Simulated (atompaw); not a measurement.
Pseudopotential generation for holmium (Ho): PAW (atompaw), PBE, scalar-relativistic.

atompaw 4.2.0.5 was run on this input:

```
Ho 67
GGA-PBE scalarrelativistic loggrid 2001 logderivrange -6 5 276
6 6 5 4 0 0
6 0 1.5
6 1 0
5 2 0.5
4 3 11
0 0 0
c
c
c
c
v
v
c
c
c
v
v
c
c
v
v
3
3.00 3.00 1.95 2.20
n
n
y
3
n
y
2.25
n
custom polynom gramschmidtortho sinc
bessel
1.70
2.00
1.65
2.90
3.00
3.00
0.65
0.65
PWSCFOUT
UPFDX 0.0125d0 UPFXMIN -7.d0 UPFZMESH 67.d0
END
```

Command:

```bash
atompaw < Ho.input > Ho.log
```

Output (summary file):

```
Completed calculations for Ho (AE)

 Exchange-correlation type: GGA, Perdew-Burke-Ernzerhof

 Radial integration grid is logarithmic
 r0 =   1.0133651E-04 h =   6.7895459E-03   n =      2001 rmax =   8.0000000E+01

 Scalar relativistic calculation

 AEatom converged in  61 iterations
   nz     =  67.00
   delta  =       5.433919418844E-15

 All Electron Orbital energies:
  n  l      occupancy      energy
  1  0      2.0000000E+00 -4.0792221E+03
  2  0      2.0000000E+00 -6.8228642E+02
  3  0      2.0000000E+00 -1.5236617E+02
  4  0      2.0000000E+00 -3.0075211E+01
  5  0      2.0000000E+00 -3.6731048E+00
  6  0      1.5000000E+00 -2.7141499E-01
  2  1      6.0000000E+00 -6.0438782E+02
  3  1      6.0000000E+00 -1.2856605E+02
  4  1      6.0000000E+00 -2.2244577E+01
  5  1      6.0000000E+00 -1.8741279E+00
  6  1      0.0000000E+00 -8.3747085E-02
  3  2      1.0000000E+01 -9.8390550E+01
  4  2      1.0000000E+01 -1.1672145E+01
  5  2      5.0000000E-01 -6.6002267E-02
  4  3      1.1000000E+01 -2.0467004E-01

 Total energy
   Total                    :   -25232.59394500662893

 ---
 Completed calculations for Ho (SC)

 Exchange-correlation type: GGA, Perdew-Burke-Ernzerhof

 Radial integration grid is logarithmic
 r0 =   1.0133651E-04 h =   6.7895459E-03   n =      2001 rmax =   8.0000000E+01

 Scalar relativistic calculation

 SCatom converged in   7 iterations
   nz     =  67.00
   delta  =       3.314030323246E-15

 Valence Electron Orbital energies:
  n  l      occupancy      energy
   5  0      2.0000000E+00 -3.6731048E+00
   6  0      1.5000000E+00 -2.7141498E-01
   5  1      6.0000000E+00 -1.8741279E+00
   6  1      0.0000000E+00 -8.3747085E-02
   5  2      5.0000000E-01 -6.6002270E-02
   4  3      1.1000000E+01 -2.0467004E-01

 Total energy
   Total                    :   -25232.59394500192502
   Valence                  :     -829.47525004166891

 PAW parameters:
       lmax =            3
         rc =    3.0121183536756688
        irc =         1518
   rc_shape =    3.0121183536756688
    rc_vloc =    1.9505167890839159
    rc_core =    2.2040843455735168
   Vloc: truncated form - Vps(r)=A.sin(qr)/r for r<rc
   Projector type: polynomial pseudization + Gram-Schmidt ortho.
   Sinc^2 compensation charge shape zeroed at rc

 Number of basis functions     8
 No.   n  nodes  l      Energy         Cp coeff         Occ
  1    5    4    0   -0.3673105E+01  0.1000000E+01  0.2000000E+01
  2    6    5    0   -0.2714150E+00  0.2408822E+00  0.1500000E+01
  3    5    3    1   -0.1874128E+01  0.1000000E+01  0.6000000E+01
  4    6    4    1   -0.8374708E-01  0.3776725E+01  0.0000000E+00
  5    5    2    2   -0.6600227E-01  0.1000000E+01  0.5000000E+00
  6  999    3    2    0.3000000E+01 -0.1887780E+01  0.0000000E+00
  7    4    0    3   -0.2046700E+00  0.1000000E+01  0.1100000E+02
  8  999    1    3    0.2250000E+01  0.6977468E-01  0.0000000E+00

 Eigenvalues of overlap operator (in the basis of projectors):
    1        3.56977386E-01
    2        5.38455173E-01
    3        5.39925234E-01
    4        3.25374220E+00
    5        4.69509190E+00
    6        1.89118182E+01
    7        9.99985048E+01
    8        5.76173851E+03

 Orbital leakage outside PAW augmentation regions
   orb  is_core?  %out_of_sphere
   1 0    T           0.00
   2 0    T          -0.00
   3 0    T           0.00
   4 0    T           0.00
   5 0    F           0.20
   6 0    F          76.44
   2 1    T           0.00
   3 1    T          -0.00
   4 1    T           0.00
   5 1    F           1.65
   6 1    F          94.62
   3 2    T           0.00
   4 2    T           0.00
   5 2    F          56.05
   4 3    F           0.88

 Summary of PAW energies
   Total valence energy     :   -829.47526277509940
   Smooth energy            :    201.39385382980745
   One center               :  -1030.86911660490682
   Smooth kinetic           :    332.36119765877567
   Vloc energy              :   -121.21556048908424
   Smooth exch-corr         :    -32.71604266919550
   One-center xc            :   -507.80469214799257
```

The run took about 41 s on one core of a shared server CPU.
